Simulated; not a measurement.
Reactions of C2H7BO2 (`COB(C)O`).

Gas-phase electronic energies from the program, PBE0-D4/def2-TZVP geometries. CCSD(T)/CBS is the MP2 limit (def2-TZVPP, def2-QZVPP) plus CCSD(T) − MP2 in def2-TZVPP, frozen cores. This one scheme is used for every species, atoms too. Open shells (•) are unrestricted, without spin–orbit coupling. Spin–orbit coupling would lower the free atoms: a little for B, C, O. For Ge, Se outer-core shells are correlated without core-valence functions, so the limit isn't a true one: a few kJ/mol of doubt a bond, and 10 to 20 or more in all where bonds break to atoms. Scalar relativity is left out up to krypton. Each species was taken in one conformer, which may not be the lowest.

(1) Order these by ΔE at CCSD(T)/CBS, lowest first. (An estimate is asked.)
A. `COB(C)O` + `[AlH3]` → `CO[B](C)[AlH2]` + H₂O
B. `COB(C)O` + H₂S → `COB(O)S` + CH₄
C. `COB(C)O` + `B[CH2][GeH2][SiH3]` → `BB(C)OC` + `O[CH2][GeH2][SiH3]`
D. `COB(C)O` → `CBOCO`
E. `COB(C)O` + NH₃ → `COB(C)N` + H₂O
F. `COB(C)O` → B• + 2 C• + 7 H• + 2 O•
G. `COB(C)O` + `O[SiH3]` → `COB(O)O[SiH3]` + CH₄
H. `COB(C)O` + `FCC=[Se]` → `CB(O)C=[Se]` + `COCF`

Largest T1 diagnostic: 0.014, for `CB(O)C=[Se]`.

## Answers

(1) G (-27.5 kcal/mol), B (-14.4 kcal/mol), E (+6.1 kcal/mol), H (+27.3 kcal/mol), A (+40.5 kcal/mol), D (+43.5 kcal/mol), C (+71.3 kcal/mol), F (+1173.4 kcal/mol).

Wall times of runs on species here: CCSD(T)/def2-TZVPP single point (18 runs), 0.3 s to 4.8 min each. They ran on 2 to 4 threads of various AMD EPYC and Arm Neoverse processors (where recorded), plus one NVIDIA H100 GPU for 3 of the runs. Some shared hosts and GPUs; development build.
